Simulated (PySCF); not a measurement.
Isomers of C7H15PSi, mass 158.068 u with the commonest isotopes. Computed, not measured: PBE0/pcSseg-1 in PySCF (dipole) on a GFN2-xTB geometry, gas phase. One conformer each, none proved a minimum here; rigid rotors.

Question: Order these by rotational constant A, largest first.
A. `[CH:1]#[C:2][P:3]([SiH2:4][CH3:5])[C:6]([CH3:7])([CH3:8])[CH3:9]` with C2–P3–Si4–C5 -76°
B. `[SiH3:1]/[CH:2]=[P:3]\[CH:4]1[CH2:5][CH2:6][CH2:7][CH2:8][CH2:9]1` with C2–P3–C4–C5 -148°, P3–C4–C5–C6 -179°, C4–C5–C6–C7 58°, C5–C6–C7–C8 -57°, C6–C7–C8–C9 57°
C. `[CH3:1][C:2]#[C:3][PH:4][CH2:5][Si:6]([CH3:7])([CH3:8])[CH3:9]` with C3–P4–C5–Si6 -169°
D. `CC#CP(C)[Si](C)(C)C`
E. `[CH3:1][C:2]1=[CH:3][P:4]1[CH2:5][Si:6]([CH3:7])([CH3:8])[CH3:9]` with C3–P4–C5–Si6 89°
F. `[CH2:1]=[CH:2][P:3]([SiH3:4])[CH:5]1[CH2:6][CH2:7][CH2:8][CH2:9]1` with C1–C2–P3–Si4 47°, C2–P3–C5–C6 -45°, P3–C5–C6–C7 133°, C5–C6–C7–C8 18°, C6–C7–C8–C9 -37°, C7–C8–C9–C5 42°
G. `[CH3:1][C:2]#[C:3][C@@H:4]([CH2:5][CH3:6])[Si@@H:7]([CH3:8])[PH2:9]` with C3–C4–C5–C6 -61°, C3–C4–Si7–C8 176°, C4–Si7–P9–H 54° and 147°

Answer: C (2291 MHz), E (2138 MHz), B (1920 MHz), F (1808 MHz), A (1544 MHz), D (1499 MHz), G (1227 MHz).

Question: Order these by radius of gyration √(Σ m r²/M), smallest first.
A. `[SiH3:1]/[CH:2]=[P:3]\[CH:4]1[CH2:5][CH2:6][CH2:7][CH2:8][CH2:9]1` with C2–P3–C4–C5 -148°, P3–C4–C5–C6 -179°, C4–C5–C6–C7 58°, C5–C6–C7–C8 -57°, C6–C7–C8–C9 57°
B. `CC#CP(C)[Si](C)(C)C`
C. `[CH3:1][C:2]1=[CH:3][P:4]([SiH:5]([CH3:6])[CH3:7])[CH2:8][CH2:9]1` with C3–P4–Si5–C6 72°, C2–C3–P4–Si5 91°, C3–P4–C8–C9 19°, P4–C8–C9–C2 -23°, C1–C2–C9–C8 -164°
D. `[CH:1]#[C:2][P:3]([SiH2:4][CH3:5])[C:6]([CH3:7])([CH3:8])[CH3:9]` with C2–P3–Si4–C5 -76°
E. `[CH3:1][C:2]1=[CH:3][P:4]1[CH2:5][Si:6]([CH3:7])([CH3:8])[CH3:9]` with C3–P4–C5–Si6 89°
F. `[CH3:1][C:2]#[C:3][PH:4][CH2:5][Si:6]([CH3:7])([CH3:8])[CH3:9]` with C3–P4–C5–Si6 -169°

Answer: D (2.267 Å), C (2.331 Å), B (2.424 Å), A (2.450 Å), E (2.506 Å), F (2.846 Å).

Question: Order these by rotational constant B, smallest first.
A. `[CH3:1][C:2]1=[CH:3][P:4]1[CH2:5][Si:6]([CH3:7])([CH3:8])[CH3:9]` with C3–P4–C5–Si6 89°
B. `[CH3:1][C:2]#[C:3][PH:4][CH2:5][Si:6]([CH3:7])([CH3:8])[CH3:9]` with C3–P4–C5–Si6 -169°
C. `[CH:1]#[C:2][P:3]([SiH2:4][CH3:5])[C:6]([CH3:7])([CH3:8])[CH3:9]` with C2–P3–Si4–C5 -76°
D. `CC#CP(C)[Si](C)(C)C`
E. `[CH3:1][C:2]1=[CH:3][P:4]([SiH:5]([CH3:6])[CH3:7])[CH2:8][CH2:9]1` with C3–P4–Si5–C6 72°, C2–C3–P4–Si5 91°, C3–P4–C8–C9 19°, P4–C8–C9–C2 -23°, C1–C2–C9–C8 -164°
F. `[SiH3:1]/[CH:2]=[P:3]\[CH:4]1[CH2:5][CH2:6][CH2:7][CH2:8][CH2:9]1` with C2–P3–C4–C5 -148°, P3–C4–C5–C6 -179°, C4–C5–C6–C7 58°, C5–C6–C7–C8 -57°, C6–C7–C8–C9 57°

Answer: B (440.6 MHz), A (581.1 MHz), F (662.0 MHz), D (721.5 MHz), E (746.6 MHz), C (888.9 MHz).

```
                   SMILES  point group  Ia (u·Å²)  Ib (u·Å²)  Ic (u·Å²)      κ  μa (D)  μb (D)  μc (D)
      CC1=CP1C[Si](C)(C)C           C1     236.43     869.74     879.89  -0.99    0.64    1.61    0.01
      [SiH3]/C=P\C1CCCCC1           C1     263.17     763.39     871.00  -0.88    0.94    0.71    0.23
     CC1=CP([SiH](C)C)CC1           C1     264.81     676.92     776.59  -0.85    0.82    0.07    1.30
        CC#CPC[Si](C)(C)C           C1     220.62    1147.14    1192.59  -0.98    0.17    1.42    0.41
    C#CP([SiH2]C)C(C)(C)C           C1     327.22     568.51     728.48  -0.54    0.36    0.14    0.91
      C=CP([SiH3])C1CCCC1           C1     279.58     671.59     744.67  -0.87    1.16    0.01    1.02
CC#C[C@@H](CC)[Si@@H](C)P           C1     411.88     687.35     869.69  -0.52    0.52    0.12    0.78
      CC#CP(C)[Si](C)(C)C           C1     337.19     700.46     820.63  -0.76    0.27    0.78    1.46
```

Run times: 8 timed runs behind this (PBE0/pcSseg-1 NMR shielding; inputs of 24 atoms) needed 58 s to 3.5 min of wall time each (median 1.7 min), on one thread of Arm Neoverse N1 or Arm Neoverse V2 (where recorded). Some hosts were shared with other jobs, which can slow a run.
